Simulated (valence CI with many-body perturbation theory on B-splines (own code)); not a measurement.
# Which ion has this spectrum?

A relativistic CI+MBPT calculation for an atom or ion with 33 electrons gives these levels (Ry):

```csv
J,Parity,E,g
3/2,odd,0.00,1.32
3/2,even,23.49,0.78
5/2,even,40.07,1.19
5/2,odd,64.82,0.84
7/2,odd,70.22,1.13
3/2,odd,90.46,1.45
5/2,odd,91.11,1.18
1/2,odd,92.10,0.64
5/2,even,106.94,1.45
1/2,even,109.07,1.99
3/2,even,109.16,1.18
5/2,even,113.71,0.96
3/2,even,113.88,0.88
1/2,even,113.89,0.19
```

The energies are calculated, and their last digits are not significant.

(1) Which is it?
A. Lv83+
B. Ts84+
C. Og85+
D. Mc82+

Results:

(1) B. Ts84+, ground level (4s^2 4p1/2^2 4p3/2) J=3/2.

Timing: the run behind this took 4.7 min of wall time on one thread of Arm Neoverse V1. The host was shared with other jobs, which can slow a run.
